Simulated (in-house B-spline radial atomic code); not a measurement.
## Binding energies in Au X (Au9+)

NIST's tabulated ground configuration is [Xe] 4f14 5d2; each binding energy is the energy of the ion with one electron taken from that subshell, relaxed, less that of the parent. Computed with a radial B-spline atomic code at the basis-set limit: Dirac-Hartree-Fock, average of configuration, Fermi nucleus of rms radius 5.4371 fm. Energies include first-order Breit, QED and recoil terms.

```csv
subshell,X-ray name,binding energy (eV),-ε (eV),relaxation (eV)
1s,K,80887.7,81410.7,87.6
2s,L1,14529.9,14636.1,50.7
2p1/2,L2,13902.7,14012.7,55.5
2p3/2,L3,12087.9,12173.9,51.7
3s,M1,3600.5,3638.6,26.7
3p1/2,M2,3321.6,3360.0,27.8
3p3/2,M3,2916.5,2948.5,25.8
4s,N1,933.1,944.7,9.1
4p1/2,N2,813.6,824.8,9.0
4p3/2,N3,715.9,724.9,7.8
5s,O1,270,271.7,1.2
4f5/2,N6,249.4,256.4,7.1
4f7/2,N7,245.7,252.4,6.9
5p1/2,O2,225.8,227.2,1.1
5p3/2,O3,206.7,207.8,0.9
5d,"O4,5",146.7,147.2,0.5
```

Relaxation = -ε minus the binding energy without Breit, QED and recoil terms.

Emission lines follow as differences of binding energies, with λ = 12398.42 eV·Å / E:

| line | holes | energy (eV) | wavelength (Å) |
| --- | --- | --- | --- |
| K-L3 | 1s → 2p3/2 | 68799.8 | 0.18021 |
| K-L2 | 1s → 2p1/2 | 66985.0 | 0.18509 |
| K-M3 | 1s → 3p3/2 | 77971.2 | 0.15901 |
| L1-M3 | 2s → 3p3/2 | 11613.4 | 1.0676 |
| L3-M1 | 2p3/2 → 3s | 8487.4 | 1.4608 |

Question: What screening constant σ does Moseley's law, E = (3/4)·13.6057 eV·(Z - σ)², need for K-L3?

Answer: σ = -3.11.

Moseley's non-relativistic formula needs a falling, then negative, screening constant for heavy elements, because relativity binds the 1s electron more strongly than the formula allows.

Question: What does it cost to remove both a 3p3/2 and a 5p1/2 electron?

Answer: 3169.3 eV, which is 27.06 eV more than the two single binding energies together.

Question: What does it cost to remove both a 3p3/2 and a 5d electron?

Answer: 3086.4 eV, which is 23.25 eV more than the two single binding energies together.

Question: What does it cost to remove both a 2p3/2 and a 4f5/2 electron?

Answer: 12378 eV, which is 40.48 eV more than the two single binding energies together.

Cost: 34 timed runs behind this took 1.5 to 2.8 s of wall time each (median 2.1 s), on one thread (processor not recorded).
